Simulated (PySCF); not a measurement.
Electronic structure of Cf⁺ (californium, charge +1) at the MN15 level

Configuration: [Rn] 5f11, one real determinant (an excited configuration). All numbers are calculated (PySCF 2.14, scalar relativity by spin-free X2C-1e, in cc-pVDZ-X2C).

- Total energy: -32967.54 hartree
- One-electron energy: -44624.58 hartree
- Hartree (Coulomb) energy: 12228.70 hartree
- Exchange-correlation energy: -571.67 hartree
- ⟨S²⟩: 3.7533
- ⟨L²⟩: 34.004
- Sum of ⟨r⟩: 52.40 bohr
- Sum of ⟨r²⟩: 60.10 bohr²
- Traceless quadrupole moment −½Σ⟨3z² − r²⟩ along its main axis: 0.188 e·bohr²
- Langevin diamagnetic susceptibility: -47.6 ×10⁻⁶ cm³/mol
- Time after the integrals: roughly 10 core-seconds

```csv
shell,electrons,mean orbital energy (hartree),spread (hartree),"rms radius, mean of both spins (bohr)"
1s β,1,-4964.73482,0,0.0138
1s α,1,-4964.73480,0,0.0138
2s β,1,-945.29350,0,0.0561
2s α,1,-945.29302,0,0.0561
2p β,3,-776.78918,0.00083,0.0537
2p α,3,-776.78856,0.00084,0.0537
3s β,1,-241.88435,0,0.144
3s α,1,-241.87521,0,0.144
3p β,3,-196.20147,0.00504,0.150
3p α,3,-196.19392,0.00405,0.150
3d α,5,-156.62174,0.00506,0.138
3d β,5,-156.62173,0.00999,0.138
4s α,1,-63.15817,0,0.309
4s β,1,-63.14708,0,0.309
4p α,3,-48.29851,0.00667,0.335
4p β,3,-48.28600,0.00579,0.335
4d α,5,-33.68487,0.00949,0.349
4d β,5,-33.67608,0.00866,0.349
4f α,7,-18.98315,0.01139,0.341
4f β,7,-18.97611,0.03379,0.341
5s β,1,-14.79194,0,0.622
5s α,1,-14.78566,0,0.622
5p α,3,-9.77839,0.01199,0.705
5p β,3,-9.77297,0.01338,0.705
5d α,5,-4.75328,0.02014,0.831
5d β,5,-4.70997,0.01314,0.831
6s α,1,-2.28766,0,1.40
6s β,1,-2.24456,0,1.40
6p α,3,-1.10298,0.00802,1.79
6p β,3,-1.06308,0.00560,1.79
5f α,7,-0.32158,0.01944,1.42
5f β,4,-0.26781,0.00578,1.42
```

⟨L²⟩ = 34.00 against 42 for a pure I term, so this real determinant mixes terms. Spin-orbit coupling, absent here, splits the open shell strongly.

Densities and radii are taken from the X2C orbitals without a picture-change correction, which distorts them close to the nucleus.
